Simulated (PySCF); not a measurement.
TiCp*Cl3, C10H15Cl3Ti (singlet state).
Cartesian coordinates in Å at the PBE0-D3(BJ)/def2-SVP level; atoms count from 1:
```xyz
29
C10H15Cl3Ti angstrom
Ti     0.0934    0.0017   -1.6547
C     -1.5279   -2.2424    0.3685
C     -0.6955   -1.0092    0.3058
C      0.7275   -0.9534    0.3595
C      1.6450   -2.1299    0.3568
C      1.1146    0.4198    0.4092
C      2.5009    0.9399    0.5748
C     -0.0667    1.2104    0.3434
C     -0.1242    2.6985    0.4044
C     -1.1852    0.3268    0.2629
C     -2.6193    0.7259    0.1738
H     -1.7750   -2.4690    1.4192
H     -1.0025   -3.1087   -0.0533
H     -2.4683   -2.1259   -0.1857
H      2.6306   -1.8642   -0.0473
H      1.2426   -2.9443   -0.2622
H      1.7874   -2.5212    1.3777
H      2.6261    1.9183    0.0919
H      2.7316    1.0593    1.6465
H      3.2429    0.2594    0.1379
H      0.7630    3.1569   -0.0531
H     -0.1737    3.0335    1.4540
H     -1.0051    3.0876   -0.1217
H     -2.7312    1.7003   -0.3192
H     -3.0677    0.7947    1.1788
H     -3.2021   -0.0057   -0.4030
Cl     2.1553   -0.0055   -2.4651
Cl    -0.8772    1.7396   -2.6289
Cl    -0.8587   -1.7353   -2.6405
```

Definitions: NICS(0) = −σiso at the ring centroid; NICS(1) = −σiso and NICS(1)zz = −σzz at ±1 Å along the ring normal z. Level: GIAO B3LYP/pcSseg-1 (pcSseg-2 on Ti) (PySCF, non-relativistic, gas phase) on the PBE0-D3(BJ)/def2-SVP geometry, one conformer.

Ring bond lengths (Å): C3–C4 1.425, C4–C6 1.428, C6–C8 1.423, C8–C10 1.428, C10–C3 1.424.

Task: Give the NICS values of each ring in ppm.

Result: 
```csv
ring,type,NICS(0),"NICS(1), two faces","NICS(1)zz, two faces",rms pucker (Å),"centre to ring atoms, mean (Å)"
C3–C4–C6–C8–C10,5-membered carbocycle,-18.8,-29.9 / -11.9,45.7 / -21.0,0.01,1.21
```

Task: What can be read from them?

Result: 
- C3–C4–C6–C8–C10: mean NICS(1)zz 12.3 ppm, deshielded. C3, C4, C6, C8, C10 have four or more neighbours, so the value isn't read as a sign of a π ring current. The two faces differ by 66.7 ppm, so no symmetry operation interchanges them.

Task: How shielded are the nuclei of the rings and their hydrogens (means over atoms taken as equivalent)?

Result: 
```
  atoms                  environment  σ isotropic (ppm)
C3 (×5)  carbon bonded to 3 C and Ti               40.5
```

Task: How do the values depend on the level or the medium?

Result: 
```
                               level  NICS(0), C3–C4–C6–C8–C10  mean NICS(1)zz, C3–C4–C6–C8–C10
B3LYP/pcSseg-1 (pcSseg-2 on Ti), gas                     -18.8                             12.3
  PBE/pcSseg-1 (pcSseg-2 on Ti), gas                     -17.2                             13.7
 PBE0/pcSseg-1 (pcSseg-2 on Ti), gas                     -19.1                              9.9
```

The geometry is the same throughout.

Hardware: Intel Xeon 6975P-C, 2 threads, no GPU, shared host with 192 logical CPUs at a one-minute load of 106. Cost: 1.9 min wall, 4.1 min CPU, 3.3 GiB resident at most. This is the whole shielding run at B3LYP/pcSseg-1 (pcSseg-2 on Ti), SCF included.
